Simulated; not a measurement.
Task: Isoelectronic series with 2 electrons, each ion in its NIST ground configuration. Method: scalar-relativistic Kohn-Sham, PBE, spin-unpolarised, spherical densities, finite nucleus; Fermi nuclear charge, rms radius of each element as measured or else 0.836 A^(1/3) + 0.57 fm; computed with a radial shooting solver on a logarithmic mesh with Libxc functionals. Total energies (hartree) and orbital eigenvalues (eV):

ion,configuration,E (hartree),1s
He,[He],-2.89307,-15.7638
Ne8+,[He],-93.91468,-1136.141
Ar16+,[He],-314.03075,-4011.842
Fe24+,[He],-665.57267,-8673.637
Se32+,[He],-1152.36232,-15172.48
Mo40+,[He],-1779.93100,-23582.44
Sn48+,[He],-2555.84837,-34005.09
Ce56+,[He],-3490.2170,-46576.15
W72+,[He],-5892.0888,-78940.11
Pb80+,[He],-7401.1478,-99291.51
Th88+,[He],-9155.5254,-122958.6
Cf96+,[He],-11201.3541,-150560.3
Sg104+,[He],-13602.7603,-182956.5

Estimate the row of Dy64+ ([He]).

Result: E (hartree) -4596.3638; 1s -61474.74.

Timing: 14 timed runs behind this needed 0.02 to 0.03 s of wall time each (median 0.03 s), on one thread (processor not recorded).
